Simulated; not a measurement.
A made-up structure of CH4BClSi, singlet:

```csv
atom,x (Å),y (Å),z (Å)
Si1,0.1001,1.4142,-0.2262
C2,0.3238,-0.2574,-0.5262
B3,-0.2661,-1.1936,0.4941
Cl4,-0.1265,-2.9456,0.3326
H5,0.5946,2.5055,-1.0975
H6,0.0613,-4.2200,0.0015
H7,0.8590,-0.6112,-1.4019
H8,-0.8558,-0.8055,1.4604
```

It is relaxed with PBE-D4/def2-SVP and then PBE0-D4/def2-TZVP. Atoms count as bonded within 1.22 times the sum of their covalent radii (H–H: 0.88 Å). The end point is not checked to be a true minimum.

Does its bonding change? (A judgement: the text doesn't fix the answer.)

The calculation gives: Yes. Formed: Si1–B3; broken: B3–Cl4.

Where it ends: The first stage lowers the energy by 3.03 eV in 71 steps. It ends as a complex of CH₃BSi ([BH]1[CH][SiH]1) + HCl:
```tsv
atom	x (Å)	y (Å)	z (Å)
Si1	0.5744	0.2148	0.0661
C2	-0.6283	-0.4688	-0.9849
B3	-1.2255	-0.2968	0.3545
Cl4	2.1670	-2.4044	0.5702
H5	1.9308	0.7671	-0.1906
H6	0.9953	-2.6897	0.1306
H7	-0.9452	-0.8172	-1.9601
H8	-2.1781	-0.4186	1.0508
```

Labels in which every atom is bracketed show which atoms are joined, not bond orders.

For scale, one of the runs: PBE0-D4/def2-TZVP relaxation, 160 basis functions, launched by `dft run in.yaml --threads 2 --pin off --events-out ev --progress --plain --max-ram 4352MiB`. The run took about 48 s on 2 CPU threads of an Intel Xeon Platinum 8259CL (shared host).
